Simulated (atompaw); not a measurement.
## selenium (Se) PAW (atompaw): all-electron and pseudo phase curves

```json
{
 "Element": "Se (Z = 34)",
 "Generator": "atompaw 4.2.0.5",
 "Type": "PAW",
 "Functional": "PBE",
 "Relativity": "scalar-relativistic",
 "Frozen core": "[Ar] 3d10",
 "Valence charge": "6",
 "Reference configuration": "4s1.5 4p4.5",
 "Partial waves": "4s (bound): rc 1.40 bohr; 4s channel at 1.25 Ry: rc 1.40 bohr; 4p (bound): rc 1.40 bohr; 4p channel at 0.5 Ry: rc 1.40 bohr",
 "Local potential": "bessel scheme, radius 1.10 bohr",
 "Core correction": "smooth core density matched at 0.70 bohr",
 "Augmentation charge": "besselshape compensation charge, radius 1.10 bohr; PAW radius 1.40 bohr; waves and projectors: custom rrkj gramschmidtortho"
}
```

The phase is arctan(r·u′/u) with u = r·R(r), unwrapped; energies in Ry, scanned from -3 to 5 Ry. A pole is an energy at which the radial function vanishes at the test radius. The pseudo phase is shifted by a multiple of π to meet the all-electron one at the reference energy, and phase errors are pseudo minus all-electron; the curves can meet again beyond the range given. Levels narrower than the energy grid can be missing from the lists of poles.

```json
{"channel": "s", "radius (bohr)": "1.40", "reference energy (Ry)": "-1.30", "poles, all-electron": "none", "poles, pseudo": "4.80", "unbroken range about the reference energy with phases within 0.05 rad": "below 4.7", "phase error 1 Ry above the reference energy (rad)": "-0.000"}
{"channel": "p", "radius (bohr)": "1.40", "reference energy (Ry)": "-0.50", "poles, all-electron": "none", "poles, pseudo": "none", "unbroken range about the reference energy with phases within 0.05 rad": "below 1.4", "phase error 1 Ry above the reference energy (rad)": "-0.000"}
```

Phases in the s channel:

```csv
E (Ry),all-electron,pseudo
-3.00,0.883,0.883
-2.52,0.776,0.776
-2.04,0.632,0.632
-1.56,0.436,0.436
-1.08,0.178,0.178
-0.60,-0.128,-0.128
-0.12,-0.433,-0.433
0.36,-0.691,-0.691
0.84,-0.888,-0.888
1.32,-1.032,-1.032
1.80,-1.139,-1.140
2.28,-1.221,-1.221
2.76,-1.284,-1.284
3.24,-1.334,-1.336
3.72,-1.375,-1.379
4.20,-1.409,-1.419
4.68,-1.438,-1.486
```

The atompaw run behind this needed 5.5 s (wall time) on one thread (processor not recorded).
